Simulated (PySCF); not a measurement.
**Finite-field polarisability of Kr⁺ (krypton, charge +1)**

[Ar] 3d10 4s2 4p5, 2P determinant. Calculation: PySCF 2.14, in aug-cc-pVDZ-PP with ECP10MDF (5s4p3d, 32 functions); a scalar-relativistic core potential. Frozen: 3s2 3p6 3d10. Energy changes in a uniform field (μhartree):

| axis | F (au) | HF | MP2 | CCSD | CCSD(T) |
| --- | --- | --- | --- | --- | --- |
| x | 0.0045 | -101.327 | -101.099 | -101.339 | -101.490 |
| x | 0.009 | -405.329 | -404.419 | -405.383 | -405.986 |
| y | 0.0043 | -97.874 | -98.570 | -99.065 | -99.251 |
| y | 0.0086 | -391.539 | -394.330 | -396.315 | -397.058 |

By symmetry the remaining axis equals y.

Task: Derive α along x at CCSD(T) from the two fields.

Result: With ΔE = −αF²/2 − γF⁴/24, α = −(16 ΔE(F) − ΔE(2F))/(6F²) = 10.02 bohr³.

Task: And the mean polarisability at each level?

Result: The components xx, yy, zz at CCSD(T) are 10.02, 10.74, 10.74, the third axis being equal by symmetry to one of the two computed. Means: HF 10.39, MP2 10.44, CCSD 10.48, CCSD(T) 10.50 bohr³.

A double-zeta set is small for polarisabilities.
